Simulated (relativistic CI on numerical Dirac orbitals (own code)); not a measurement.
Sensitivity of the levels of Lv XLI to α and to the nuclear radius

Calculated at this level of theory: Dirac-Coulomb-Breit CI, separate exchange-only KLI orbitals for each configuration, derivatives by finite differences, unscaled Slater integrals, QED left out (own radial code, finite nucleus).

CI space (outside the closed core [Kr] 4d10 4f14): 5s2 5p6 5d8, 5s2 5p6 5d7 5f, 5s2 5p5 5d9, 5s2 5p4 5d10, 5s2 5p6 5d7 6s, 5s 5p6 5d9, 5s2 5p6 5d6 6s2, 5s2 5p6 5d7 6p. Levels of other configurations are missing.

With x = (α/α₀)² − 1 an excitation energy changes as ω = ω₀ + qx; K = 2q/ω₀ is the relative enhancement. Terms are leading LS components, so labels can repeat. The field-shift factor is F = δν/δ⟨r²⟩ for the transition from the lowest level.

Lowest level 5s2 5p6 5d8 3F_4.

```
               Level  ω₀ (cm⁻¹)  q (cm⁻¹)          K  F (GHz/fm²)
    5s2 5p6 5d8 1D_2      22449    -837.2    -0.0746         6.62
    5s2 5p6 5d8 1S_0      78640      2401     0.0611         15.8
    5s2 5p6 5d8 3F_3     370428    384200       2.07          216
    5s2 5p6 5d8 3P_2     396899    385100       1.94          221
    5s2 5p6 5d8 3P_1     408541    385100       1.89          227
    5s2 5p6 5d8 1G_4     414317    382200       1.85          223
    5s2 5p6 5d8 3F_2     762483    769700       2.02          432
    5s2 5p6 5d8 3P_0     830009    771500       1.86          440
5s2 5p6 5d7 5f 3G°_4    1750793     -3047   -0.00348          423
5s2 5p6 5d7 5f 3D°_3    1760350     36150     0.0411          441
5s2 5p6 5d7 5f 5G°_5    1761802    -722.2   -0.00082          427
5s2 5p6 5d7 5f 3P°_2    1767050      5382    0.00609          431
5s2 5p6 5d7 5f 3F°_2    1775429     13870     0.0156          434
5s2 5p6 5d7 5f 3H°_6    1779696     -4041   -0.00454          427
5s2 5p6 5d7 5f 3I°_7    1783935     -8311   -0.00932          426
5s2 5p6 5d7 5f 3D°_1    1787984      9184     0.0103          436
5s2 5p6 5d7 5f 3G°_4    1798103     -3628   -0.00404          431
5s2 5p6 5d7 5f 3F°_3    1806559     -1586   -0.00176          434
5s2 5p6 5d7 5f 3P°_0    1818868     -4734   -0.00521          432
   5s2 5p5 5d9 1D°_2    1836600    300400      0.327          569
   5s2 5p5 5d9 3F°_4    1839355    406100      0.442          607
5s2 5p6 5d7 5f 3F°_3    1841102    -118.7  -0.000129          436
5s2 5p6 5d7 5f 3H°_5    1844887    -181.7  -0.000197          441
```

At this charge energies of transitions that change n are usually good to better than 1 %, and those within a shell (Δn = 0) to a few per cent. Terms inside the open d or f shell come out 10 to 20 % too wide with unscaled integrals.
